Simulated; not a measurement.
Computed with PBE-D3(BJ)/def2-SVP run with an electronic-structure code. All species are isolated molecules in the gas phase.

Reference species: (CH3SiO1.5)8 cube (neutral, multiplicity 1).

HOMO: -6.46 eV
HOMO–LUMO gap: 6.47 eV
dipole moment: 0.00 D
LUMO: 0.01 eV

After one change: the HOMO decreases by 2.08 eV; the HOMO–LUMO gap rises by 0.20 eV; the dipole moment stays essentially unchanged; the LUMO decreases by 1.88 eV.

Name the change that produced these shifts. The new species is one of these.
A) (CH2=CHSiO1.5)8 cube
B) (SiH3SiO1.5)8 cube
C) (CF3SiO1.5)8 cube
D) (HSiO1.5)8 cube

C, (CF3SiO1.5)8 cube
